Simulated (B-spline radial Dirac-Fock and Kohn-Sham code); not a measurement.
Elastic and transport cross sections of neptunium for electrons

The computed values come from a B-spline atomic structure program: relativistic (Dirac) partial waves in the static field of the Dirac-Fock atom with Furness-McCarthy exchange, without polarisation or absorption potentials. σ_tr1 and σ_tr2 weight the cross section with 1 − P₁ and 1 − P₂ of cos θ; "backward" is the share scattered beyond 90°.

| energy (eV) | σ (a₀²) | σ_tr1 (a₀²) | σ_tr2 (a₀²) | σ/σ_tr1 | backward (%) |
| --- | --- | --- | --- | --- | --- |
| 50000 | 1.71 | 0.0194 | 0.0379 | 88.3 | 0.26 |
| 54400 | 1.63 | 0.0171 | 0.0338 | 95.1 | 0.23 |
| 69900 | 1.40 | 0.0118 | 0.0239 | 119 | 0.18 |
| 70900 | 1.39 | 0.0115 | 0.0235 | 120 | 0.17 |
| 100000 | ? | ? | ? | ? | ? |
| 111000 | 1.06 | 0.00591 | 0.0126 | 180 | 0.10 |
| 120000 | 1.02 | 0.00526 | 0.0113 | 194 | 0.092 |
| 130000 | 0.975 | 0.00467 | 0.0101 | 209 | 0.084 |
| 139000 | 0.940 | 0.00423 | 0.00920 | 222 | 0.077 |
| 200000 | 0.779 | 0.00247 | 0.00554 | 316 | 0.048 |
| 300000 | 0.650 | 0.00136 | 0.00315 | 478 | 0.028 |

Q: Fill in the row for 100 keV.

A: σ = 1.13 a₀², σ_tr1 = 0.00691 a₀², σ_tr2 = 0.0146 a₀², σ/σ_tr1 = 164, backward 0.12 %. The ratio σ/σ_tr1 is roughly the number of elastic collisions that randomise the direction.
